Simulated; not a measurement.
Compare A (`BCC=N`) with its isomer B (`CC1BN1`).

Calculated with an electronic-structure code (gas phase, PBE0-D4/def2-TZVP geometries, no zero-point term in ΔE). CCSD(T)/CBS is the MP2 limit (def2-TZVPP, def2-QZVPP) plus CCSD(T) − MP2 in def2-TZVPP, frozen cores. Functionals use def2-TZVPP. B3LYP here is the variant with VWN-RPA as its local correlation; programs differ in this. One conformer a species, not always the lowest.

Question: Which isomer does CCSD(T)/CBS put lower? Give the gap. (Estimate.)

Answer: Computed: B, by 10.7 kcal/mol.

Question: Give E(B) − E(A) in kcal/mol with PBE-D4, CCSD(T)/def2-TZVPP, B3LYP, ωB97M-V, B2PLYP, CCSD/def2-TZVPP, LDA (SPW92). (An estimate is asked.)

Answer: the program gave: PBE-D4 -13.7, CCSD(T)/def2-TZVPP -9.6, B3LYP -9.8, ωB97M-V -12.2, B2PLYP -10.2, CCSD/def2-TZVPP -9.2, LDA (SPW92) -20.2. None reverses the order clearly.

Question: Does the order hold for the free energy at 298.15 K (harmonic terms from PBE0-D4)? (Estimate.)

Answer: the program gave: Yes: G(B) − G(A) = -8.4 kcal/mol, for one conformer each.

Largest T1 diagnostic: 0.013.

Leaving LDA and LC-ωPBE aside and taking each functional with its dispersion term where it has one, the values, not all of them listed here, spread over 5.3 kcal/mol, from PBE0-D4 to BLYP-D4. LDA lies −6.5 kcal/mol from PBE without D4. At CCSD(T), def2-SVP lies −2.4 kcal/mol from the extrapolated value and def2-TZVPP +1.1 kcal/mol.

Wall times of runs on species here (10 atoms): BLYP-D4/def2-TZVPP single point (2 runs), 2.3 to 2.4 s each; PBE0-D4/def2-TZVPP single point (2 runs), 2.8 to 3.2 s each; MP2/def2-QZVPP single point (2 runs), 25 to 35 s each; PBE0-D4/def2-TZVP vibrational analysis (2 runs), 2.1 to 2.2 min each. They ran on 2 threads of Arm Neoverse V1. The hosts were shared, so the times are rough. The program was a development build.
